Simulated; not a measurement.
`CC(=N)O[SiH2]O` + `[NH2][GeH2][OH]` → `O[SiH2][NH][GeH2][OH]` + `CC(=N)O`  (ligand exchange at the Si–O bond)

Computed with an electronic-structure code on PBE0-D4/def2-TZVP structures; ΔE is electronic, products minus reactants. CCSD(T)/CBS adds triple-zeta CCSD(T) − MP2 to the extrapolated MP2 energy (def2 sets, frozen cores). DFT in def2-TZVPP. B3LYP here is the variant with VWN-RPA as its local correlation; programs differ in this. For Ge outer-core shells are correlated without core-valence functions, which leaves a few kJ/mol of doubt a bond. Scalar relativity is left out up to krypton. Each species was taken in one conformer, which may not be the lowest.

`CC(=N)O[SiH2]O`:

Cartesian coordinates in Å:
```
C -0.464 1.585 -1.270
C -0.346 0.429 -0.335
N -1.277 -0.200 0.255
O 0.924 0.058 -0.131
Si 1.213 -1.353 0.747
O 0.559 -1.309 2.240
H -1.502 1.885 -1.406
H -0.032 1.319 -2.237
H 0.111 2.428 -0.881
H -2.191 0.163 0.010
H 2.679 -1.384 0.905
H 0.718 -2.478 -0.080
H -0.391 -1.143 2.183
```

`[NH2][GeH2][OH]`:

Z-matrix (Å, degrees):
```
Ge
O 1 1.780
N 1 1.819 2 104.8
H 1 1.538 2 111.2 3 -115.1
H 1 1.549 2 106.5 3 123.0
H 2 0.959 1 112.2 3 -147.4
H 3 1.009 1 115.8 2 -150.0
H 3 1.009 1 117.0 2 77.3
```

`O[SiH2][NH][GeH2][OH]`:

Cartesian coordinates in Å:
```
O 0.735 -1.578 -0.857
Si 1.431 -0.097 -0.941
N 0.432 1.024 -0.085
Ge -0.857 0.529 1.095
O -1.816 -0.710 0.207
H -0.230 -1.565 -0.798
H 1.583 0.432 -2.325
H 2.779 -0.265 -0.342
H 0.287 1.929 -0.505
H -1.741 1.743 1.422
H -0.280 -0.155 2.346
H -2.324 -1.286 0.783
```

`CC(=N)O`:

Z-matrix (Å, degrees):
```
C
C 1 1.493
H 1 1.092 2 109.8
H 1 1.092 2 109.8 3 117.7
H 1 1.088 2 111.1 3 -121.1
N 2 1.263 1 129.2 3 121.0
O 2 1.346 1 111.4 3 -59.0
H 6 1.014 2 111.4 1 0.0
H 7 0.967 2 106.0 1 180.0
```

(1) Is it downhill or uphill in electronic energy at CCSD(T)/CBS, and by how much? (Best estimate.)

(2) What do these levels give: PBE-D4, r2SCAN-D4, B3LYP-D4, ωB97M-V, r2SCAN, PBE0, MP2/def2-TZVPP, SCS-MP2/def2-TZVPP, CCSD/def2-TZVPP, CCSD(T)/def2-TZVPP, SCS-MP2/def2-QZVPP, CCSD/CBS(def2)? (Estimate.)

Largest T1 diagnostic among the species: 0.013.

Answers

(1) The calculation gave: Uphill: ΔE = +26.1 kJ/mol.

(2) Computed: PBE-D4 21.9, r2SCAN-D4 25.7, B3LYP-D4 25.6, ωB97M-V 25.7, r2SCAN 25.9, PBE0 24.0, MP2/def2-TZVPP 26.2, SCS-MP2/def2-TZVPP 27.9, CCSD/def2-TZVPP 26.9, CCSD(T)/def2-TZVPP 26.3, SCS-MP2/def2-QZVPP 28.1, CCSD/CBS(def2) 26.7 kJ/mol.

In def2-TZVPP, CCSD(T) changes the Hartree–Fock value by −7.2 kJ/mol (the triples alone add −0.6 kJ/mol) and MP2 changes it by −7.3 kJ/mol.

Wall times of runs on species here (8 to 13 atoms): PBE-D4/def2-TZVPP single point (4 runs), 2.3 to 2.8 s each on 2 threads, plus one NVIDIA H100 GPU for 2 of the runs; B3LYP-D4/def2-TZVPP single point (4 runs), 2.6 to 4.6 s each on 2 threads, plus one NVIDIA H100 GPU for 2 of the runs; B97M-V/def2-TZVPP single point (2 runs), 8.5 to 9 s each on 2 threads; wB97M-V/def2-TZVPP single point (4 runs), 3.3 to 11 s each on 2 threads, plus one NVIDIA H100 GPU for 2 of the runs; PBE0-D4/def2-TZVP relaxation (4 runs), 21 to 45 s each on 2 threads, plus one NVIDIA H100 GPU for 2 of the runs; PBE0-D4/def2-TZVP vibrational analysis (2 runs), 89 to 94 s each on 2 threads. They ran on AMD EPYC 7R13 or Arm Neoverse V1. The hosts and some GPUs were shared with other jobs. The program was a development build.
